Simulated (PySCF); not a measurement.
CF3O2S, SMILES O=[S](=O)C(F)(F)F (connectivity only; charge and spin as stated), charge -1, multiplicity 1. Atoms are numbered in the order given.

```xyz
7

O      1.4693     0.2765    -1.2674
S      1.0528    -0.4395     0.0000
O      1.4693     0.2765     1.2674
C     -0.8201     0.0015     0.0000
F     -1.0497     1.3160     0.0000
F     -1.4436    -0.5135     1.0790
F     -1.4436    -0.5135    -1.0790
```
Charge -1, spin multiplicity 1.

Coordinates come from a PBE0-D3(BJ)/def2-SVPD optimisation. The spin state was assumed, not searched. The isomer is the one that the SMILES or the coordinates give; other isomers of the formula were not compared.

Computed with PySCF with B3LYP/def2-SVPD.

Mulliken values depend strongly on the basis, most of all with diffuse functions as here. ESP charges are fitted to the potential on shells at 1.4 to 2.0 van der Waals radii. Atomic charges (e):

| atom | meta-Löwdin | Mulliken | ESP fit | IAO |
|---|---|---|---|---|
| O1 | -0.91 | -0.79 | ? | -0.99 |
| S2 | 1.12 | 0.59 | ? | 1.29 |
| O3 | -0.91 | -0.79 | ? | -0.99 |
| C4 | 0.59 | 1.35 | ? | 0.60 |
| F5 | -0.28 | -0.42 | ? | -0.29 |
| F6 | -0.30 | -0.47 | ? | -0.31 |
| F7 | -0.30 | -0.47 | ? | -0.31 |

**Question.** What belongs in the gaps? (An estimate is asked for; the answer gives what the named calculation found.)

**Answer.** 
- O1, ESP fit: -0.48
- S2, ESP fit: 0.12
- O3, ESP fit: -0.48
- C4, ESP fit: 0.41
- F5, ESP fit: -0.14
- F6, ESP fit: -0.21
- F7, ESP fit: -0.21
